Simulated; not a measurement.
Gas-phase electronic energies from the program, PBE0-D4/def2-TZVP geometries. CCSD(T)/CBS adds triple-zeta CCSD(T) − MP2 to the extrapolated MP2 energy (def2 sets, frozen cores). DFT in def2-TZVPP. B3LYP here is the variant with VWN-RPA as its local correlation; programs differ in this. Elements past krypton have def2 core potentials. For Br, I outer-core shells are correlated without core-valence functions, which leaves a few kJ/mol of doubt a bond. Scalar relativity is left out up to krypton. Each species was taken in one conformer, which may not be the lowest.

Consider the substitution at a C–B bond: `CNBCBr` + HI → `BrCI` + `BNC`.

`CNBCBr`:

Z-matrix (Å, degrees):
```
C
N 1 1.444
H 1 1.089 2 110.1
H 1 1.094 2 111.5 3 120.2
H 1 1.094 2 111.1 3 -119.0
B 2 1.387 1 128.8 3 0.8
H 2 1.008 1 113.5 3 176.8
C 6 1.578 2 122.7 1 -2.4
H 6 1.198 2 117.5 1 176.8
Br 8 1.962 6 105.2 2 91.4
H 8 1.088 6 113.7 2 -154.0
H 8 1.088 6 116.9 2 -25.4
```

HI:

Cartesian coordinates in Å:
```
I -0.615 0.392 -0.340
H 0.615 -0.392 0.340
```

`BrCI`:

```xyz
5

Br   -0.563    1.730   -0.363
C     0.194    0.013    0.043
I    -1.184   -1.603   -0.060
H     0.576    0.046    1.057
H     0.978   -0.186   -0.677
```

`BNC`:

Z-matrix (Å, degrees):
```
C
N 1 1.444
H 1 1.090 2 109.0
H 1 1.094 2 111.6 3 119.5
H 1 1.094 2 111.6 3 -119.5
B 2 1.383 1 126.9 3 0.1
H 2 1.008 1 113.9 3 -179.9
H 6 1.197 2 118.8 1 180.0
H 6 1.199 2 118.9 1 -0.0
```

```
             level  ΔE (kJ/mol)  difference from CCSD(T)/CBS
           PBE0-D4         65.8                          6.0
          B3LYP-D4         61.9                          2.1
           ωB97X-V         64.4                          4.6
           ωB97M-V         66.0                          6.2
            r2SCAN         64.6                          4.8
              PBE0         63.5                          3.7
    MP2/def2-TZVPP         59.4                         -0.4
CCSD(T)/def2-TZVPP         65.6                          5.8
SCS-MP2/def2-QZVPP         54.4                         -5.4
      HF/CBS(def2)         66.0                          6.2
       CCSD(T)/CBS         59.8                            0
```

Largest T1 diagnostic among the species: 0.012.

The D4 term adds +3.0 kJ/mol with B3LYP and +2.3 kJ/mol with PBE0; it sums over pairs of atoms, weighted by their polarisabilities, and B3LYP, whose exchange is more repulsive, gets the larger term. From PBE to PBE0 (25 % exact exchange), in def2-TZVPP and without D4, ΔE moves by +5.5 kJ/mol.

CCSD(T)/CBS has its own doubt, a few kJ/mol and more with outer-core shells, so smaller differences from it don't rank the levels.

Wall-clock times of runs on species here (2 to 12 atoms): PBE0-D4/def2-TZVPP single point (4 runs), 0.35 to 4 s each; B97M-V/def2-TZVPP single point (3 runs), 0.9 to 4.7 s each; wB97X-V/def2-TZVPP single point (4 runs), 0.9 to 11 s each; wB97M-V/def2-TZVPP single point (4 runs), 1.2 to 15 s each; MP2/def2-QZVPP single point (3 runs), 4.6 to 40 s each; PBE0-D4/def2-TZVP vibrational analysis (3 runs), 3.6 to 32 s each. They ran on 2 to 4 threads of Arm Neoverse V1 or Arm Neoverse V2 (where recorded). Some hosts were shared, so the times are rough. The program was a development build.
